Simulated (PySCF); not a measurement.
The scaffold SiH2Cl-X carries different groups X. All species are isolated molecules in the gas phase. One relaxed conformer stands for each flexible species; it need not be the lowest. Strings in code marks are SMILES.

Computed with B3LYP-D3(BJ)/def2-TZVP // PBE0-D4/def2-TZVP in PySCF. All candidates: neutral, multiplicity 1. B3LYP has the VWN-RPA correlation part, as in Gaussian. Excitations are Tamm–Dancoff values on a coarser integration grid. The basis has no diffuse functions, so Rydberg states are missing or too high.

```yaml
HOMO: -7.78 eV
T1 excitation (TDA): 6.30 eV
S1 excitation (TDA): 6.77 eV
```

### Question
Name which member has these values.
A. `N[SiH2]Cl`
B. `OB(O)[SiH2]Cl`
C. `C[SiH2]Cl`
D. `N#C[SiH2]Cl`

### Answer
A, `N[SiH2]Cl`. The others give `N#C[SiH2]Cl`: -9.42 eV, 5.72 eV, 6.60 eV; `OB(O)[SiH2]Cl`: -7.99 eV, 5.29 eV, 6.15 eV; `C[SiH2]Cl`: -8.50 eV, 7.17 eV, 7.58 eV
